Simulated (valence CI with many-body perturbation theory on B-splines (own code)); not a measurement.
The numbers below are computed, except where a source is named.
**A CI+MBPT run for Ac⁸⁴⁺**

The program does CI of the valence electrons with many-body perturbation theory for a frozen closed Dirac-Fock core.

Command, and the settings that its task file holds:

```sh
python run_cv.py task.json out
```

```
atom Ac  Z=89  mass_number=227  rms_radius_fm=5.6697
core [He] 2s1
valence 2s2 2p1
avg = 1
basis = S
breit = 1
cap = 10000
capref = 1200
cscale = 1
de = 0.0
dress = 0
eps = 2e-08
h = 0.27
hh = 1
l2 = 3
lcore = 6
maxit = 60
n2 = 5
natural = 1
nlev = 21
nno = [3, 3, 3, 2, 1]
nroot = 26
nsp = [3, 3, 2, 1, 0]
pt2 = 1
qed = 1
rpa = 1
s1 = 1
s2 = 1
s3 = 1
screen = 1
tol = 2e-05
```

(1) What became of the run, and why?

## Answers

(1) It gave no result: the perturbation theory needs a core of closed shells. The program said: "the core must hold closed shells only".
